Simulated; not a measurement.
`N[SiH2]CS` + H₂Se → `SC[SiH2][SeH]` + NH₃  (ligand exchange at the Si–N bond)

Calculated with an electronic-structure code (gas phase, PBE0-D4/def2-TZVP geometries, no zero-point term in ΔE). CCSD(T)/CBS adds triple-zeta CCSD(T) − MP2 to the extrapolated MP2 energy (def2 sets, frozen cores). This one scheme is used for every species. Functionals use def2-TZVPP. B3LYP here is the variant with VWN-RPA as its local correlation; programs differ in this. HSE06 is defined as in plane-wave codes. For Se outer-core shells are correlated without core-valence functions, which leaves a few kJ/mol of doubt a bond. Scalar relativity is left out up to krypton. Each species was taken in one conformer, which may not be the lowest.

```csv
level,ΔE (kcal/mol),difference from CCSD(T)/CBS
LDA (SPW92),-0.7,2.4
PBE-D4,-3.7,-0.6
revPBE-D4,-3.8,-0.7
BLYP-D4,-2.0,1.1
r2SCAN-D4,-2.3,0.8
B97M-V,-1.3,1.8
PBE0-D4,-3.5,-0.4
B3LYP-D4,-1.8,1.3
r2SCANh-D4,-2.4,0.7
r2SCAN0-D4,-2.4,0.7
HSE06-D4,-3.5,-0.4
BHLYP-D4,-1.7,1.4
CAM-B3LYP-D4,-0.2,2.9
ωB97X-V,-1.7,1.4
B2PLYP,-1.5,1.6
PBE-QIDH,-2.8,0.3
revPBE,-3.9,-0.8
BLYP,-1.1,2.0
r2SCAN,-2.2,0.9
PBE0,-3.0,0.1
r2SCANh,-2.2,0.9
r2SCAN0,-2.2,0.9
HSE06,-3.0,0.1
BHLYP,-0.4,2.7
CAM-B3LYP,0.4,3.5
LC-ωPBE,-1.4,1.7
RPA@PBE/def2-TZVPP,-1.9,1.2
HF/def2-SVP,0.1,3.2
MP2/def2-SVP,-1.4,1.7
CCSD/def2-SVP,-0.5,2.6
CCSD(T)/def2-SVP,-0.7,2.4
HF/def2-TZVPP,-0.3,2.8
MP2/def2-TZVPP,-3.0,0.1
SCS-MP2/def2-TZVPP,-2.2,0.9
CCSD/def2-TZVPP,-1.7,1.4
CCSD(T)/def2-TZVPP,-2.1,1.0
HF/def2-QZVPP,-0.1,3.0
HF/CBS(def2),-0.1,3.0
MP2/CBS(def2),-4.0,-0.9
CCSD/CBS(def2),-2.7,0.4
CCSD(T)/CBS,-3.1,0
```

Largest T1 diagnostic among the species: 0.010.

In def2-TZVPP, CCSD(T) changes the Hartree–Fock value by −1.8 kcal/mol (the triples alone add −0.4 kcal/mol) and MP2 changes it by −2.7 kcal/mol. From BLYP to BHLYP (50 % exact exchange), in def2-TZVPP and without D4, ΔE moves by +0.8 kcal/mol. The D4 term adds −0.9 kcal/mol with B3LYP and −0.5 kcal/mol with PBE0; it sums over pairs of atoms, weighted by their polarisabilities, and B3LYP, whose exchange is more repulsive, gets the larger term.

CCSD(T)/CBS has its own doubt, a few kJ/mol and more with outer-core shells, so smaller differences from it don't rank the levels.

Wall-clock times of runs on species here (3 to 11 atoms): BLYP-D4/def2-TZVPP single point (4 runs), 0.46 to 2.5 s each; LC-wPBE/def2-TZVPP single point (4 runs), 0.72 to 3.2 s each; CAM-B3LYP-D4/def2-TZVPP single point (4 runs), 0.56 to 4.5 s each; r2SCAN-D4/def2-TZVPP single point (4 runs), 1.3 to 6.5 s each; PBE0-D4/def2-TZVP relaxation (4 runs), 2.4 to 41 s each; PBE0-D4/def2-TZVP vibrational analysis (4 runs), 4.5 s to 3.1 min each. They ran on 2 to 4 threads of various AMD EPYC and Arm Neoverse processors (where recorded). Some hosts were shared, and the program was a development build.
